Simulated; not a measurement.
Values are calculated unless marked as measured or tabulated.
Kinetic energies: the exact non-interacting value of the Kohn-Sham orbitals and orbital-free approximations, as 100 (|E| - |E exact|)/|E exact|, negative where the magnitude is too small. Species: Tc2+ [Kr] 4d5; O+ [He] 2s2 2p3; Ca [Ar] 4s2. Level of theory: non-relativistic Kohn-Sham, exchange-only PBE, spin-polarised, spherical densities, point nucleus (a radial shooting solver on a logarithmic mesh with Libxc functionals). Every spin shell is full or empty, so the densities are truly spherical. Functionals are evaluated on that one density, not self-consistently.

functional          Tc2+       O+       Ca
exact (hartree)  4203.51  74.3108  676.576
Thomas-Fermi       -5.53    -8.94    -6.95
von Weizsacker    -56.28   -21.36   -43.34
TF + vW           +38.18   +69.70   +49.71
TF + vW/9          -0.67    -0.20    -0.65
TF + vW/5          +3.21    +6.79    +4.38
revAPBEK           +0.34    +0.81    +0.51
Perdew 92          -0.66    -0.18    -0.64
Pearson            -0.96    -2.98    -1.41

Cost: 3 timed runs behind this took 0.09 to 0.18 s of wall time each, on one thread of Arm Neoverse V2. The hosts were shared, so the times are rough.
